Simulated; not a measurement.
Gas-phase electronic energies from the program, PBE0-D4/def2-TZVP geometries. CBS: MP2 limit from def2 TZ/QZ plus the TZ coupled-cluster correction, frozen cores. Functionals use def2-TZVPP. B3LYP here is the variant with VWN-RPA as its local correlation; programs differ in this. Elements past krypton have def2 core potentials. For Ga, Sn outer-core shells are correlated without core-valence functions, which leaves a few kJ/mol of doubt a bond. Scalar relativity is left out up to krypton. One conformer a species, not always the lowest.

Reaction (redistribution): `SC[O][SnH3]` + `S[SiH2][GaH2]` → `[GaH2][SnH3]` + `SCO[SiH2]S`

`SC[O][SnH3]`:

Z-matrix (Å, degrees):
```
C
O 1 1.377
S 1 1.827 2 114.9
H 1 1.100 2 113.2 3 117.9
H 1 1.093 2 109.0 3 -121.7
Sn 2 1.990 1 119.4 3 -45.8
H 3 1.344 1 96.2 2 -65.0
H 6 1.705 2 107.9 1 -37.8
H 6 1.701 2 109.8 1 86.5
H 6 1.704 2 100.3 1 -155.9
```

`S[SiH2][GaH2]`:

```xyz
8

S     2.118   -0.141   -0.259
Si    0.223    0.883   -0.472
Ga   -1.291   -0.827    0.263
H     1.975   -0.383    1.055
H     0.223    2.168    0.282
H     0.172    1.198   -1.923
H    -1.276   -1.211    1.790
H    -2.144   -1.686   -0.737
```

`[GaH2][SnH3]`:

Z-matrix (Å, degrees):
```
Sn
Ga 1 2.619
H 1 1.713 2 110.3
H 1 1.711 2 112.2 3 -118.6
H 1 1.710 2 113.4 3 119.7
H 2 1.573 1 120.0 3 77.3
H 2 1.572 1 121.0 3 -102.0
```

`SCO[SiH2]S`:

Cartesian coordinates in Å:
```
S 0.797 1.823 -1.340
C 0.258 1.421 0.337
O -0.839 0.551 0.399
Si -0.727 -1.069 0.634
S 0.493 -2.072 -0.803
H 1.422 0.657 -1.574
H -0.039 2.375 0.774
H 1.113 1.034 0.900
H -0.043 -1.379 1.915
H -2.123 -1.549 0.600
H -0.313 -1.793 -1.842
```

| level | ΔE (kcal/mol) |
| --- | --- |
| B3LYP | -26.9 |
| CCSD/def2-TZVPP | -27.6 |
| SCS-MP2/def2-QZVPP | -27.1 |
| MP2/CBS(def2) | -27.3 |

(1) What does CCSD(T)/CBS give? (Best estimate.)

Largest T1 diagnostic among the species: 0.014.

## Answers

(1) The calculation gave: -26.1 kcal/mol. The listed levels differ from it by -0.8, -1.5, -1.0, -1.2 kcal/mol.

In def2-TZVPP, CCSD(T) changes the Hartree–Fock value by +3.7 kcal/mol (the triples alone add +1.0 kcal/mol) and MP2 changes it by +2.4 kcal/mol. From PBE to PBE0 (25 % exact exchange), in def2-TZVPP and without D4, ΔE moves by −2.3 kcal/mol.

CCSD(T)/CBS has its own doubt, a few kJ/mol and more with outer-core shells, so smaller differences from it don't rank the levels.

Wall-clock times of runs on species here (7 to 11 atoms): PBE0-D4/def2-TZVPP single point (4 runs), 1.6 to 4.8 s each on 2 to 4 threads; MP2/def2-QZVPP single point (4 runs), 9.5 to 43 s each on 2 to 4 threads; PBE0-D4/def2-TZVP relaxation (4 runs), 14 s to 2.9 min each on 2 to 4 threads; PBE0-D4/def2-TZVP vibrational analysis (2 runs), 56 to 66 s each on 2 threads; CCSD(T)/def2-TZVPP single point (4 runs), 27 s to 4.2 min each on 2 to 4 threads. They ran on various AMD EPYC and Arm Neoverse processors. The hosts were shared, and the program was a development build.
